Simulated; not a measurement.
C17H26N⁺, a doped nanocrystal cut from the lattice of diamond (N on an inner site). Charge 1, multiplicity 3. Geometry r2SCAN-D4/def2-SVP, that of the neutral doublet; atoms count from 1.

```xyz
44

C     0.842   -0.241   -1.748
C     0.841   -2.445   -0.570
C     1.650    0.967    0.382
C    -1.217   -1.654   -1.671
C    -0.419    1.761   -0.724
N    -0.392   -0.487    0.384
C     0.390    0.667    2.517
C    -1.675    1.460    1.413
C     0.377    2.889    1.371
C     1.680   -1.490   -1.430
C    -0.395   -0.693   -2.540
C    -0.393   -2.901   -1.348
C     0.438    0.511   -0.453
C     0.407   -1.729    0.700
C     1.223    1.652    1.685
C    -1.609   -0.955   -0.379
C    -0.855    2.450    0.574
C    -0.835    0.237    1.731
H     1.439    0.476   -2.349
H     1.461   -3.319   -0.261
H     2.220    1.669   -0.254
H     2.333    0.125    0.614
H    -2.161   -1.927   -2.198
H     0.206    2.442   -1.331
H    -1.314    1.525   -1.335
H     1.003   -0.191    2.848
H     0.030    1.176    3.440
H    -2.624    1.201    0.907
H    -1.949    1.936    2.381
H     0.969    3.621    0.789
H     0.062    3.383    2.314
H     1.958   -1.992   -2.377
H     2.622   -1.235   -0.912
H    -0.067   -1.214   -3.461
H    -1.017    0.163   -2.859
H    -0.094   -3.419   -2.281
H    -0.991   -3.608   -0.740
H     1.290   -1.441    1.302
H    -0.269   -2.352    1.326
H     2.131    1.942    2.255
H    -2.254   -0.080   -0.592
H    -2.143   -1.632    0.323
H    -1.484    3.331    0.322
H    -1.417   -0.579    2.233
```

Single mean-field runs in def2-TZVP are fitted with def2-universal-jkfit. At PBE0-D4/def2-TZVP a singlet of charge 1 lies 7.50 eV below the triplet at the same geometry.

(1) Estimate the Mulliken populations of the heavy atoms from the PBE0/def2-TZVP orbitals of the program.

(2) Where does the spin sit?

(3) And the Mayer bond orders between bonded heavy atoms (over 0.3)?

Answers

(1) 
| atom | charge (e) | spin (α − β) |
| --- | --- | --- |
| C1 | 0.13 | 0.07 |
| C2 | 0.11 | 0.01 |
| C3 | -0.23 | -0.07 |
| C4 | 0.11 | 0.01 |
| C5 | -0.23 | -0.07 |
| N6 | 0.23 | 0.02 |
| C7 | -0.28 | -0.11 |
| C8 | -0.28 | -0.11 |
| C9 | -0.28 | 0.05 |
| C10 | -0.24 | -0.06 |
| C11 | -0.24 | -0.06 |
| C12 | -0.28 | 0.02 |
| C13 | -0.24 | 0.13 |
| C14 | -0.15 | -0.17 |
| C15 | 0.20 | 0.00 |
| C16 | -0.15 | -0.17 |
| C17 | 0.20 | 0.00 |
| C18 | 0.01 | 0.11 |
Mulliken values and Mayer orders depend strongly on the basis.

(2) Summed by element: C -0.41, N 0.02, H 2.39, of 2 unpaired in all. Largest on single atoms: H25 0.18, H22 0.18, H41 0.18.

(3) C1–C10 0.92 (1.54 Å); C1–C11 0.92 (1.54 Å); C1–C13 1.03 (1.55 Å); C2–C10 1.02 (1.53 Å); C2–C12 0.96 (1.53 Å); C2–C14 1.05 (1.52 Å); C3–C13 0.96 (1.54 Å); C3–C15 1.04 (1.53 Å); C4–C11 1.02 (1.53 Å); C4–C12 0.96 (1.53 Å); C4–C16 1.05 (1.52 Å); C5–C13 0.96 (1.54 Å); C5–C17 1.04 (1.53 Å); N6–C13 0.91 (1.54 Å); N6–C14 0.86 (1.51 Å); N6–C16 0.86 (1.51 Å); N6–C18 0.80 (1.59 Å); C7–C15 1.01 (1.54 Å); C7–C18 0.96 (1.52 Å); C8–C17 1.01 (1.54 Å); C8–C18 0.96 (1.52 Å); C9–C15 0.95 (1.53 Å); C9–C17 0.95 (1.53 Å).
